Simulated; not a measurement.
Results of a calculation; reference values are marked as such.
Correlation energies from several functionals, in hartree. Species: Tb4+ [Xe] 4f7; As4+ [Ar] 3d10 4s1; K4+ [Ne] 3s2 3p3. Code: a radial shooting solver on a logarithmic mesh with Libxc functionals. Model: non-relativistic Kohn-Sham, PBE, spin-polarised, spherical densities, point nucleus. Every spin shell is full or empty, so the densities are truly spherical. Functionals are evaluated on that one density, not self-consistently.

| functional | Tb4+ | As4+ | K4+ |
|---|---|---|---|
| PW92 | -6.2281 | -2.7568 | -1.2617 |
| PZ | -6.2208 | -2.7527 | -1.2547 |
| Chachiyo | -6.1462 | -2.7180 | -1.2371 |
| PBE | -3.5459 | -1.4458 | -0.57326 |
| P86 | -4.0029 | -1.6405 | -0.65935 |
| PW91 | -3.8258 | -1.5754 | -0.63821 |
| AM05 | -5.8395 | -2.5469 | -1.1451 |
| OP (B88) | -3.1736 | -1.4095 | -0.60547 |
| TPSS | -3.5471 | -1.4474 | -0.57968 |
| revTPSS | -3.5800 | -1.4662 | -0.59263 |
| r2SCAN | -3.5859 | -1.4566 | -0.57998 |
| B95 | -4.4081 | -1.7592 | -0.69787 |

Run times: 3 timed runs behind this needed 0.12 to 0.24 s of wall time each, on one thread (processor not recorded).
